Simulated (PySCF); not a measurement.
**[Au(CN)2]− relaxed at several levels**

Computed with PySCF 2.14.0, def2-SVP on the ligands, density fitting, scalar-relativistic core potentials, no spin-orbit coupling, vacuum. Each row is relaxed at its own level from the same template. Distances are means of the shortest metal–ligand contacts, charges and spins Mulliken's; removal energies are rigid, with the ligand's formal charge and no counterpoise, so too large; for an anion taken off a cation in vacuum most of it is the attraction of opposite charges, and multiply charged cations can part far more cheaply with an electron moved from ligand to metal.

```json
{"level": "r2SCAN", "basis on the metal": "def2-SVP with ECP60", "point group": "D∞h", "M–CN (Å)": "1.996", "charge on M (e)": "-0.14", "HOMO–LUMO gap (eV)": "5.93", "removal of one CN (eV)": "4.74", "strongest infrared band, degenerate modes summed (cm⁻¹)": "–", "unstable modes (below −25 cm⁻¹)": "not given"}
```

Problem. What does the calculation give for B3LYP, def2-SVP with ECP60?

Solution. point group: D∞h, M–CN (Å): 2.020, charge on M (e): -0.19, HOMO–LUMO gap (eV): 6.86, removal of one CN (eV): 4.54, strongest infrared band, degenerate modes summed (cm⁻¹): 2254, unstable modes (below −25 cm⁻¹): 0.
```xyz
5

Au    0.0000    0.0000    0.0000
C     0.0000    0.0000    2.0197
N     0.0000    0.0000    3.1877
C     0.0000    0.0000   -2.0197
N     0.0000    0.0000   -3.1877
```

One start shape was tried for each, so a minimum needn't be the lowest isomer.

Time and hardware: 6 timed runs behind this (inputs of 5 atoms) took 0.8 to 30 s of wall time each (median 11 s), on 2 threads of Arm Neoverse V1 or Intel Xeon Platinum 8375C (Ice Lake). The hosts were shared, so the times are rough.
